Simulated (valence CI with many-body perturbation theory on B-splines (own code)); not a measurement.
## Level structure of Ra5+

Calculated by valence CI with perturbative core correlation (CI+MBPT): five valence electrons over a frozen Dirac-Fock core [Xe] 4f14 5d10, radial functions for each j: 11 s, 11 p, 10 d, 8 f, 5 g, 2 h, with the one-electron correlation potential Σ1, the two-electron term Σ2, the three-electron term Σ3, Breit, model QED; selected CI, second order for the rest, scaled by the run's own slope (own B-spline code, finite nucleus).

Against measured spectra of neutral and singly charged lanthanides and actinides this method errs by a few hundred cm⁻¹ within a configuration and by up to about 5,000 between configurations. No measured spectrum was set against this ion. As an estimate, levels hold to about 250 cm⁻¹ or 0.2 % of their energy and the worst to 1 %, as in measured heavy ions of charge 2 to 7; those with d or f electrons hold less well. Among the levels kept, up to 2000 cm⁻¹ of a level comes from second order outside the variational space, and about a tenth of that is noise between levels of different J, which matters for small intervals. The list stops below the first excitations out of the core.

Levels 91 to 135 of 142, with energies above the lowest level, (6s^2 6p1/2^2 6p3/2) J=3/2. "Leading %" is the weight of the configuration and term that name the level; weights of strongly mixed levels are sums over their largest components and can fall short. In the jj column 3d3/2^4 stands for four electrons in 3d with j = 3/2. Lifetimes count E1, E2, E3, M1 and M2 decay at the calculated energies, and are blank where another channel may lead or the interval is too uncertain; long ones can be off by a factor of two.

```
No.  Configuration  Term     J  E (eV)  Leading %      g                     Leading jj  Lifetime
 91     6s2.6p2.7p   2F°   7/2  39.051         44  1.250  6s^2 6p1/2 6p3/2 7p3/2 (77 %)    247 ps
 92      5f.6s.6p3    6F  11/2  39.089         54  1.354  5f7/2 6s 6p1/2^2 6p3/2 (82 %)   4.45 ns
 93     6s2.6p2.7p   2P°   3/2  39.270         53  1.306  6s^2 6p1/2 6p3/2 7p3/2 (93 %)    283 ps
 94     6s2.6p2.7s    2P   3/2  39.337         44  1.177         6s^2 6p3/2^2 7s (81 %)   31.8 ps
 95     6s2.6p2.7p   2D°   5/2  39.395         24  1.065  6s^2 6p1/2 6p3/2 7p3/2 (52 %)    177 ps
 96     6s2.6p2.7d    4F   3/2  39.648         34  0.792      6s^2 6p1/2^2 7d3/2 (88 %)    289 ps
 97     6s2.6p2.6f   4G°   5/2  39.739         18  0.993      6s^2 6p1/2^2 6f5/2 (50 %)    198 ps
 98     6s2.6p2.6f   2F°   7/2  39.808         19  1.160      6s^2 6p1/2^2 6f7/2 (78 %)    153 ps
 99         6s.6p4    2P   1/2  39.909         29  1.639              6s 6p3/2^4 (64 %)   29.8 ps
100      5f.6s.6p3    4F   7/2  39.949         35  1.231  5f7/2 6s 6p1/2^2 6p3/2 (76 %)   1.15 ns
101      5f.6s.6p3    4G   5/2  39.977         13  1.004  5f7/2 6s 6p1/2^2 6p3/2 (47 %)    505 ps
102     6s2.6p2.7p   2P°   1/2  40.134         80  0.721  6s^2 6p1/2 6p3/2 7p3/2 (92 %)    367 ps
103     6s2.6p2.7d    2D   5/2  40.184         18  1.121      6s^2 6p1/2^2 7d5/2 (74 %)    259 ps
104     6s2.6p2.8s    4P   1/2  40.604         50  2.019         6s^2 6p1/2^2 8s (95 %)    113 ps
105     6s2.6p2.7s    2S   1/2  40.742         69  1.972         6s^2 6p3/2^2 7s (91 %)   61.2 ps
106      6s.6p3.6d   6D°   5/2  40.784         40  1.389  6s 6p1/2^2 6p3/2 6d3/2 (78 %)   1.13 ns
107      6s.6p3.6d   6D°   1/2  40.912         56  2.835  6s 6p1/2^2 6p3/2 6d3/2 (78 %)   1.66 ns
108      6s.6p3.6d   6D°   3/2  40.919         49  1.518  6s 6p1/2^2 6p3/2 6d3/2 (80 %)    757 ps
109      6s.6p3.6d   6D°   7/2  40.985         45  1.422  6s 6p1/2^2 6p3/2 6d3/2 (55 %)   1.32 ns
110      5f.6s.6p3    4F   9/2  41.014         38  1.191  5f5/2 6s 6p1/2^2 6p3/2 (42 %)   3.08 ns
111      5f.6s.6p3    4H   7/2  41.454         37  0.856  5f5/2 6s 6p1/2^2 6p3/2 (74 %)    489 ps
112      5f.6s.6p3    4F   3/2  41.531         50  0.666  5f7/2 6s 6p1/2^2 6p3/2 (61 %)    658 ps
113      6s.6p3.6d   6D°   9/2  41.678         56  1.441  6s 6p1/2^2 6p3/2 6d5/2 (81 %)   1.97 ns
114      5f.6s.6p3    4F   5/2  41.902         21  0.975  5f5/2 6s 6p1/2^2 6p3/2 (45 %)    383 ps
115      5f.6s.6p3    4G   7/2  42.126         13  1.079  5f7/2 6s 6p1/2^2 6p3/2 (68 %)    376 ps
116      5f.6s.6p3    4F   9/2  42.253         22  1.110  5f7/2 6s 6p1/2^2 6p3/2 (70 %)    416 ps
117      6s.6p3.6d   4F°   3/2  42.329         29  0.984  6s 6p1/2^2 6p3/2 6d5/2 (47 %)    428 ps
118      5f.6s.6p3    4F   3/2  42.420         35  0.772  5f5/2 6s 6p1/2^2 6p3/2 (61 %)    288 ps
119      6s.6p3.6d   4D°   5/2  42.746         34  1.383  6s 6p1/2^2 6p3/2 6d5/2 (78 %)    195 ps
120      5f.6s.6p3    4P   5/2  42.952         16  1.239  5f7/2 6s 6p1/2^2 6p3/2 (67 %)    248 ps
121     6s2.6p2.8p   4D°   1/2  43.043         40  0.665      6s^2 6p1/2^2 8p1/2 (93 %)   1.05 ns
122     5f2.6s2.6p   4I°   9/2  43.087         60  0.811      5f5/2^2 6s^2 6p1/2 (95 %)   84.5 ns
123      6s.6p3.6d   2P°   3/2  43.182         30  1.169  6s 6p1/2^2 6p3/2 6d3/2 (32 %)    406 ps
124     5f2.6s2.6p   4G°   5/2  43.628         46  0.726      5f5/2^2 6s^2 6p1/2 (55 %)    877 ps
125   5f.6s2.6p.6d    4I   9/2  43.664         45  0.849  5f5/2 6s^2 6p1/2 6d3/2 (90 %)   1.93 ns
126      6s.6p3.6d   2F°   7/2  43.694         22  1.176  6s 6p1/2^2 6p3/2 6d5/2 (42 %)    160 ps
127     5f2.6s2.6p   4I°  11/2  43.874         56  1.006  5f5/2 5f7/2 6s^2 6p1/2 (94 %)    973 ns
128      5f.6s.6p3    6F   7/2  43.926         25  1.166  5f5/2 6s 6p1/2 6p3/2^2 (51 %)   4.32 ns
129     5f2.6s2.6p   2G°   9/2  43.933         28  1.026  5f5/2 5f7/2 6s^2 6p1/2 (94 %)   20.3 ns
130      5f.6s.6p3    6F   5/2  43.987         21  1.065  5f5/2 6s 6p1/2 6p3/2^2 (62 %)   1.01 ns
131     5f2.6s2.6p   4G°   7/2  44.027         33  1.040  5f5/2 5f7/2 6s^2 6p1/2 (78 %)    638 ps
132     5g.6s2.6p2    4H   7/2  44.080         20  0.868      5g7/2 6s^2 6p1/2^2 (64 %)    391 ps
133      6s.6p3.6d   4D°   1/2  44.096         34  0.618  6s 6p1/2^2 6p3/2 6d3/2 (56 %)    193 ps
134     6s2.6p2.8p   2P°   3/2  44.154         19  1.349      6s^2 6p1/2^2 8p3/2 (79 %)    550 ps
135      5f.6s.6p3    6F   9/2  44.181         26  1.232  5f7/2 6s 6p1/2 6p3/2^2 (43 %)   1.17 ns
```

Where two levels of one J and parity lie close, their mixing, g and order are uncertain.

Timing: the calculation behind this took 15 min of wall time on one thread of Intel Xeon at 2.3 GHz. The host was shared with other jobs, which can slow a run.
